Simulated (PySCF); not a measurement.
In(H)(OH)2(NH3) (H₆InNO₂), SMILES N.[OH][InH][OH] (of its parts, which are bonded in the computed structure), neutral, multiplicity 1. Atoms are numbered in the order given.

```xyz
10

In     0.0239    -0.3027     0.2897
H      0.7858    -1.6927     0.9658
O      0.5293     1.6066     0.8285
H     -0.2368     2.1230     1.1115
O     -1.8118    -0.2441    -0.5871
H     -2.3416    -1.0329    -0.4133
N      1.0576     0.3928    -1.7013
H      1.9133     0.0095    -2.1024
H      1.2286     1.3452    -1.3581
H      0.3337     0.4322    -2.4215
```

Coordinates come from a B3LYP-D3(BJ)/def2-SVP optimisation. The structure was generated by enumeration; whether it is a known compound was not checked. The def2 effective core potentials stand for the cores of In; spin–orbit coupling is left out. Other conformers were not sampled.

All values below come from HF/def2-TZVP in PySCF.

ESP charges are fitted to the potential on shells at 1.4 to 2.0 van der Waals radii. Atomic charges (e):

```csv
atom,Löwdin,ESP fit
In1,0.38,1.12
H2,(withheld),-0.30
O3,-0.46,-0.93
H4,0.15,0.40
O5,-0.44,-0.87
H6,0.15,0.35
N7,(withheld),-0.70
H8,(withheld),0.29
H9,(withheld),0.34
H10,(withheld),0.30
```

Q: What belongs in the gaps? (Estimate from the structure and the level; the computed values follow.)

A: 
- H2, Löwdin: -0.12
- N7, Löwdin: -0.18
- H8, Löwdin: 0.16
- H9, Löwdin: 0.18
- H10, Löwdin: 0.17
